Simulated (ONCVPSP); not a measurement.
Scattering properties, ONCV potential for Pb (Z = 82)

lead, optimised norm-conserving Vanderbilt (ONCV), made with ONCVPSP 4.0.1 (PBEsol, scalar-relativistic). Core [Xe] 4f14 5d10, reference 6s2 (charge +2). Waves: 6s: rc 2.05 bohr, ncon 4, nbas 8, qcut 2.7 1/bohr, 2 projectors, debl 1 Ha; p scattering state at 0.02 Ha: rc 1.90 bohr, ncon 4, nbas 7, qcut 3.6 1/bohr, 1 projector. Local part: polynomial inside 1.85 bohr (lpopt 5, dvloc0 0 Ha). Core correction: Teter function, fcfact 4.25, rcfact 1.35.

In the s channel the program set the typed energies aside and used -1.011, 0.250 Ha. In the p channel the program set the typed energies aside and used 0.050 Ha.

The phase is arctan(r·R′/R) of the radial function R(r), unwrapped; energies in Ha, scanned from -3 to 5 Ha. A pole is an energy at which the radial function vanishes at the test radius. The pseudo phase is shifted by a multiple of π to meet the all-electron one at the reference energy, and phase errors are pseudo minus all-electron; the curves can meet again beyond the range given. Levels narrower than the energy grid can be missing from the lists of poles.

**Question.** For each channel, where are the poles, and over which energies does the pseudopotential scatter like the atom?

**Answer.**

| channel | radius (bohr) | reference energy (Ha) | poles, all-electron | poles, pseudo | unbroken range about the reference energy with phases within 0.05 rad | phase error 1 Ha above the reference energy (rad) |
| --- | --- | --- | --- | --- | --- | --- |
| s | 2.08 | -1.01 | 0.83 | 0.75, 0.86 | below 0.8 | -0.000 |
| p | 1.93 | 0.05 | 3.17 | 0.82, 3.80 | -0.4 to 0.5 | -2.762 |

Note: no bound ghost flagged but for a GHOST(-) flag that falls on a real empty level of the atom; GHOST(+) flagged for s at 21.1 eV, p at 22.1 eV.

Phases in the s channel:

```tsv
E (Ha)	all-electron	pseudo
-2.98	1.173	1.170
-2.54	1.060	1.057
-2.10	0.829	0.826
-1.66	0.248	0.246
-1.22	-0.687	-0.687
-0.78	-1.162	-1.162
-0.34	-1.360	-1.360
0.10	-1.466	-1.466
0.54	-1.535	-1.535
0.98	-1.588	-4.727
1.42	-1.636	-4.775
1.86	-1.685	-4.823
2.30	-1.745	-4.881
2.74	-1.832	-4.963
3.18	-1.988	-5.110
3.62	-2.377	-5.485
4.06	-3.418	-6.575
4.50	-4.140	-7.325
4.94	-4.383	-7.563
```

Cost: the ONCVPSP run behind this took 2.4 s of wall time on one thread (processor not recorded).
